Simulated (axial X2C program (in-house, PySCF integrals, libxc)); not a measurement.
Values are calculated unless marked as measured or tabulated.
**PaH⁺: input and output of an open-shell CI run**

Program: an axial X2C code built on PySCF integrals.

Input and command:
```json
{"zs": [91, 1], "q": 1, "bas": ["dyall-v3z", "dyall-v3z"], "r0": 1.86, "metal": 0, "shells": [[3, [0, 1, 2, 3], 2], [0, [0], 1], [2, [1, 2], 0]], "fix": 0, "emax": 2.2, "nroots": 4}
```
```bash
python soci.py task.json out
```

Keys: zs atomic numbers; q charge; bas basis sets; r0 starting distance in Å; metal index of the metal atom; shells open shells as [l, |m| values, electrons]; fix electron count of the first shell held; emax energy window in eV; nroots roots for each Ω.

Output at R = 2.022 Å:

```
average of configuration f2 s1 d(πδ)0
basis functions 237  fitting functions 1036
iter      average energy  largest gradient
   1     -27233.475150233   2.16e+01
   2     -27234.509170630   8.07e-01
   3     -27234.534620678   1.45e-01
   4     -27234.535989844   1.25e-01
   5     -27234.536423313   1.66e-02
   6     -27234.536455440   5.84e-03
   7     -27234.536466958   4.29e-03
   8     -27234.536469562   1.29e-03
   9     -27234.536470062   1.87e-04
  10     -27234.536470417   6.83e-04
  11     -27234.536470747   5.00e-04
  12     -27234.536471315   4.60e-04
  13     -27234.536472069   2.04e-04
  14     -27234.536472817   2.00e-04
  15     -27234.536473341   3.26e-04
  16     -27234.536473763   1.94e-04
  17     -27234.536474302   1.37e-04
  18     -27234.536475018   2.88e-04
  19     -27234.536475677   5.76e-04
  20     -27234.536476032   4.74e-04
  21     -27234.536476164   2.99e-04
  22     -27234.536476225   3.87e-05
  23     -27234.536476269   1.42e-04
  24     -27234.536476303   2.52e-04
  25     -27234.536476328   2.04e-04
  26     -27234.536476341   9.38e-05
  27     -27234.536476345   1.33e-05
converged
CI levels
2*Omega        energy/Eh    cm-1   g(par)  dipole/D  leading shell counts
    7    -27234.60060462        0   4.545   -3.051  {'2 1 0': 0.767, '2 0 1': 0.121, '1 1 1': 0.079}
    5    -27234.59788195      598   2.973   -3.223  {'2 1 0': 0.885, '2 0 1': 0.08}
    3    -27234.59627185      951   1.814   -3.146  {'2 1 0': 0.93, '2 0 1': 0.059}
    1    -27234.59543153     1135   0.593   -2.971  {'2 1 0': 0.937, '2 0 1': 0.05}
    9    -27234.59484697     1264   7.591   -3.085  {'2 1 0': 0.473, '2 0 1': 0.384, '3 0 0': 0.065}
    9    -27234.59409017     1430   7.549   -3.275  {'2 0 1': 0.483, '2 1 0': 0.418, '3 0 0': 0.064}
    7    -27234.59396250     1458   6.770   -3.317  {'2 1 0': 0.792, '2 0 1': 0.175}
    5    -27234.59362893     1531   4.965   -3.086  {'2 1 0': 0.733, '2 0 1': 0.201}
    3    -27234.59225736     1832   2.879   -3.034  {'2 1 0': 0.792, '2 0 1': 0.155}
    1    -27234.59120398     2063   0.953   -3.046  {'2 1 0': 0.856, '2 0 1': 0.12}
   11    -27234.58679490     3031   8.978   -4.629  {'2 0 1': 0.907, '3 0 0': 0.073}
    7    -27234.58598235     3209   5.505   -3.331  {'2 0 1': 0.615, '2 1 0': 0.272, '3 0 0': 0.055}
    5    -27234.58353567     3746   3.937   -3.113  {'2 0 1': 0.508, '2 1 0': 0.362, '1 0 2': 0.063}
    3    -27234.58227652     4023   1.876   -3.030  {'2 1 0': 0.483, '2 0 1': 0.375, '1 0 2': 0.067}
   11    -27234.58083150     4340  11.072   -3.316  {'2 0 1': 0.503, '2 1 0': 0.389, '3 0 0': 0.044}
    1    -27234.58036764     4442   0.554   -3.162  {'2 0 1': 0.491, '2 1 0': 0.293, '1 1 1': 0.119}
    9    -27234.58002603     4516   8.508   -3.275  {'2 1 0': 0.543, '2 0 1': 0.357, '3 0 0': 0.046}
    7    -27234.57938967     4656   6.316   -3.234  {'2 1 0': 0.63, '2 0 1': 0.286, '1 1 1': 0.035}
    5    -27234.57838491     4877   4.400   -2.954  {'2 1 0': 0.633, '2 0 1': 0.295}
    3    -27234.57834020     4886   1.652   -2.777  {'2 1 0': 0.765, '2 0 1': 0.169}
    9    -27234.57820954     4915   9.763   -3.415  {'2 1 0': 0.813, '2 0 1': 0.15}
   11    -27234.57790897     4981  11.228   -3.393  {'2 1 0': 0.483, '2 0 1': 0.456, '3 0 0': 0.033}
    1    -27234.57729191     5117   0.894   -2.942  {'2 1 0': 0.788, '2 0 1': 0.173}
   13    -27234.57321178     6012  13.010   -4.420  {'2 0 1': 0.902, '3 0 0': 0.071}
   13    -27234.56632038     7525  14.834   -3.389  {'2 0 1': 0.522, '2 1 0': 0.393, '3 0 0': 0.033}
   11    -27234.56591028     7615  11.772   -3.703  {'2 0 1': 0.56, '2 1 0': 0.357, '3 0 0': 0.043}
   13    -27234.56293914     8267  14.498   -3.367  {'2 0 1': 0.527, '2 1 0': 0.392, '1 0 2': 0.046}
   15    -27234.55828640     9288  16.787   -4.468  {'2 0 1': 0.923, '3 0 0': 0.058}
   15    -27234.55072472    10947  17.261   -3.566  {'2 0 1': 0.892, '1 0 2': 0.061, '3 0 0': 0.048}
   13    -27234.54994089    11119  15.079   -4.055  {'2 0 1': 0.792, '2 1 0': 0.098, '3 0 0': 0.057}
   17    -27234.54213840    12832  19.993   -5.065  {'2 0 1': 0.995}
   15    -27234.53107012    15261  17.849   -4.427  {'2 0 1': 0.958, '3 0 0': 0.032}
```

Dipoles in the output refer to the first atom as origin, so for this ion they depend on that choice.

Dynamic correlation is missing, so gaps between terms are too wide and other configurations may lie lower; the lowest level listed is that of this model, not necessarily the ground state. At most 4 roots were kept for each Ω > 0 (twice that for Ω = 0) within 2.2 eV of the lowest, so higher up levels can be missing between those listed; levels with Ω > 0 are doubly degenerate and listed once, Ω = 0 levels singly. States that fill the shells left empty in the average are placed too high.

The run behind this (2 atoms in its input) took 2.1 s on one thread of Arm Neoverse V2. The host was shared with other jobs.
